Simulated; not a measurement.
Species: Sb V. Configuration: [Kr] 4d10 5s0.75 4f0.25 (fractional occupations, a model configuration). All-electron calculation, Dirac Kohn-Sham, LDA (Slater exchange, VWN5 correlation), spin-unpolarised, spherical densities, point nucleus; open shells fill j = l - 1/2 first. Program: a radial shooting solver on a logarithmic mesh with Libxc functionals.

Spin-orbit splittings of the eigenvalues, e(l+1/2) - e(l-1/2), with zeta = 2 splitting/(2l+1) and mean radii in bohr:

\begin{tabular}{lrrrrr}
shell & occ. & splitting (eV) & zeta (eV) & <r> j=l-1/2 & <r> j=l+1/2 \\ \hline
2p & 6 & 251.5 & 167.7 & 0.1033 & 0.1088 \\
3p & 6 & 46.40 & 30.93 & 0.3212 & 0.3325 \\
3d & 10 & 9.655 & 3.862 & 0.3035 & 0.3071 \\
4p & 6 & 8.713 & 5.808 & 0.8303 & 0.8595 \\
4d & 10 & 1.286 & 0.5143 & 1.005 & 1.017 \\
4f & 0.25 & 0.02015 & 0.005758 & 2.586 & 2.593 \\
5p & 0 & 1.245 & 0.8303 & 2.174 & 2.236 \\
\end{tabular}

The run behind this needed 0.16 s on one thread of Arm Neoverse V1. The host was shared, so the time is rough.
